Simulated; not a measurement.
Spin states of InCl, started from a rough parent molecule geometry. Each multiplicity (1, 3) was relaxed separately, from its own PBE0/def2-TZVP with def2 ECPs geometry; that of the singlet:

```xyz
2

In    -0.7433    -0.6349    -0.7076
Cl     0.7433     0.6349     0.7076
```

Charge 0. Energies are electronic, without zero-point terms. Runs at multiplicity 5 are not shown (unconverged, doubtful or too high), so this orders the listed states alone. The multiplicity alone is fixed; the spatial state is the one that the search reached.

Q: Which multiplicity is lowest with frozen-core CCSD(T)/def2-TZVP with def2 ECPs (unrestricted), and by how much?

A: Singlet < triplet. The singlet lies lowest; the triplet follows 79.8 kcal/mol above it.

```
state    ΔE (kcal/mol)  <S²> of the reference  point group     bonding  Hessian
-------  -------------  ---------------------  -----------  ----------  -------
singlet            0.0                   0.00          C∞v  same bonds  minimum
triplet           79.8                   2.01          C∞v  same bonds  minimum
```

- singlet: Bond lengths (Å): In1–Cl2 2.408.
- triplet: Bond lengths (Å): In1–Cl2 2.350.

Frozen orbitals beyond the core potentials: 9. Spin–orbit coupling is left out, which matters for heavy atoms.
